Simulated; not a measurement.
Consider the formal exchange of groups at the Si–C bond: `C[SiH2]CF` + `[CH3][GeH2][SH]` → `C[SiH2][GeH2][CH3]` + `FCS`.

Gas-phase electronic energies from the program, PBE0-D4/def2-TZVP geometries. CCSD(T)/CBS is the MP2 limit (def2-TZVPP, def2-QZVPP) plus CCSD(T) − MP2 in def2-TZVPP, frozen cores. DFT in def2-TZVPP. For Ge outer-core shells are correlated without core-valence functions, which leaves a few kJ/mol of doubt a bond. Scalar relativity is left out up to krypton. Each species was taken in one conformer, which may not be the lowest.

| level | ΔE (kcal/mol) |
| --- | --- |
| PBE-D4 | 11.2 |
| B2PLYP | 14.5 |
| PBE | 11.4 |
| PBE0 | 12.7 |
| SCS-MP2/def2-TZVPP | 15.2 |
| HF/def2-QZVPP | 17.7 |
| MP2/def2-QZVPP | 14.9 |
| MP2/CBS(def2) | 14.9 |

What does CCSD(T)/CBS give? (Best estimate.)

Computed: +13.9 kcal/mol. The listed levels differ from it by -2.7, 0.6, -2.5, -1.2, 1.3, 3.8, 1.0, 1.0 kcal/mol.

Largest T1 diagnostic among the species: 0.011.

In def2-TZVPP, CCSD(T) changes the Hartree–Fock value by −3.6 kcal/mol (the triples alone add −0.5 kcal/mol) and MP2 changes it by −2.6 kcal/mol. From PBE to PBE0 (25 % exact exchange), in def2-TZVPP and without D4, ΔE moves by +1.3 kcal/mol.

CCSD(T)/CBS has its own doubt, a few kJ/mol and more with outer-core shells, so smaller differences from it don't rank the levels.

Wall-clock times of runs on species here (6 to 14 atoms): PBE0-D4/def2-TZVPP single point (4 runs), 1.4 to 3.8 s each on 2 threads, plus one NVIDIA H100 GPU for one of the runs; PBE0-D4/def2-TZVP vibrational analysis (3 runs), 38 s to 3.1 min each on 2 threads. They ran on AMD EPYC 7R13 or Arm Neoverse V1. The hosts and some GPUs were shared, so the times are rough. The program was a development build.
